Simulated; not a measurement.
Consider the formal hydrolysis of a Mg–C bond: `C[O][Mg][CH3]` + H₂O → `C[O][Mg][OH]` + CH₄.

Program: an electronic-structure code. Geometries: PBE0-D4/def2-TZVP. ΔE: electronic, gas phase. CBS: MP2 limit from def2 TZ/QZ plus the TZ coupled-cluster correction, frozen cores. This one scheme is used for every species. DFT in def2-TZVPP. B3LYP here is the variant with VWN-RPA as its local correlation; programs differ in this. For Mg outer-core shells are correlated without core-valence functions, which leaves a few kJ/mol of doubt a bond. Each species was taken in one conformer, which may not be the lowest.

`C[O][Mg][CH3]`:

```xyz
10

C     2.524    0.224   -0.076
O     1.155    0.104   -0.035
Mg   -0.604   -0.052    0.018
C    -2.668   -0.237    0.081
H     3.011   -0.350    0.726
H     2.939   -0.140   -1.028
H     2.848    1.269    0.036
H    -2.985   -0.947    0.850
H    -3.069   -0.591   -0.874
H    -3.151    0.720    0.302
```

H₂O:

Z-matrix (Å, degrees):
```
O
H 1 0.960
H 1 0.960 2 105.1
```

`C[O][Mg][OH]`:

```xyz
8

C     1.400   -0.956    0.413
O     0.301   -0.200    0.077
Mg   -1.099    0.767   -0.364
O    -2.471    1.750   -0.878
H     2.119   -1.023   -0.417
H     1.122   -1.985    0.682
H     1.940   -0.532    1.273
H    -3.311    2.179   -0.786
```

CH₄:

```xyz
5

C     0.000    0.000    0.000
H     0.345    0.851    0.586
H     0.784   -0.756   -0.038
H    -0.238    0.328   -1.011
H    -0.891   -0.423    0.463
```

Q: Is it downhill or uphill in electronic energy at CCSD(T)/CBS, and by how much? (Estimate.)

A: The calculation gave: Downhill: ΔE = -30.7 kcal/mol.

Q: What do these levels give: PBE-D4, revPBE-D4, B3LYP-D4, r2SCAN0, CCSD/def2-SVP, HF/def2-TZVPP? (Best estimate.)

A: The calculation gave: PBE-D4 -28.9, revPBE-D4 -29.2, B3LYP-D4 -32.0, r2SCAN0 -32.4, CCSD/def2-SVP -36.2, HF/def2-TZVPP -34.9 kcal/mol.

Largest T1 diagnostic among the species: 0.011.

From BLYP to BHLYP (50 % exact exchange), in def2-TZVPP and without D4, ΔE moves by −1.7 kcal/mol. At CCSD(T), def2-SVP lies −5.1 kcal/mol from the extrapolated value and def2-TZVPP −0.1 kcal/mol.

Wall-clock times of runs on species here (3 to 10 atoms): revPBE-D4/def2-TZVPP single point (4 runs), 0.2 to 2.2 s each on 2 threads; PBE-D4/def2-TZVPP single point (4 runs), 0.25 to 2.8 s each on 2 threads; B3LYP-D4/def2-TZVPP single point (4 runs), 0.25 to 5 s each on 2 threads; CCSD(T)/def2-TZVPP single point (4 runs), 0.3 s to 2.7 min each on 2 threads, plus one NVIDIA H100 GPU for one of the runs; PBE0-D4/def2-TZVP relaxation (4 runs), 0.8 to 27 s each on 2 threads; PBE0-D4/def2-TZVP vibrational analysis (4 runs), 0.8 s to 2.4 min each on 2 threads. The processor was AMD EPYC 7R13 (where recorded). Some hosts and some GPUs were shared with other jobs. The program was a development build.
